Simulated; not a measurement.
System: BaCl (charge +1, singlet). SMILES: [Cl][Ba+]
Geometry from a B3LYP-D3(BJ)/def2-TZVP optimisation:
```xyz
2

Ba     0.0000     0.0000    -0.6046
Cl     0.0000     0.0000     1.9918
```
Charge +1, spin multiplicity 1.

Property: vertical triplet-singlet gap (E(triplet) - E(singlet); each state is the SCF solution reached for its spin), in kcal/mol. Correlated levels leave the core frozen; radicals and triplets are spin-unrestricted; no spin-orbit term is included. Frozen are the shells of the preceding noble gas and the d and f shells that filled before the atom's block. The outer core of K, Ca and their heavier congeners is not correlated, a term that matters for these elements. Past Kr the def2 sets carry scalar-relativistic core potentials. Basis-set limits of correlation are two-point, X^-3; Hartree-Fock from the larger set. The bracket is a focal-point correction in the basis named.

| level | program | vertical triplet-singlet gap (kcal/mol) |
|---|---|---|
| HF/def2-SVPD | unnamed code | 109.5 |
| BHLYP/def2-TZVPD | unnamed code | 121.6 |
| CAM-B3LYP/def2-TZVPD | unnamed code | 123.8 |
| B2PLYP/def2-TZVPD | unnamed code | 126.4 |
| MP2/def2-TZVPPD | unnamed code | ___ |
| SCS-MP2/def2-TZVPPD | unnamed code | 131.2 |
| SCS-MP2/def2-QZVPPD | unnamed code | ___ |
| RI-MP2/CBS(def2-TZVPPD,def2-QZVPPD)+[CCSD(T)-MP2]/def2-QZVPPD | unnamed code | 134.2 |
| CCSD(T)/CBS(def2-TZVPPD,def2-QZVPPD) | unnamed code | ___ |

Task: What belongs in the gaps?

Result: 
- MP2/def2-TZVPPD, vertical triplet-singlet gap (kcal/mol): 133.1
- SCS-MP2/def2-QZVPPD, vertical triplet-singlet gap (kcal/mol): 134.1
- CCSD(T)/CBS(def2-TZVPPD,def2-QZVPPD), vertical triplet-singlet gap (kcal/mol): 134.4
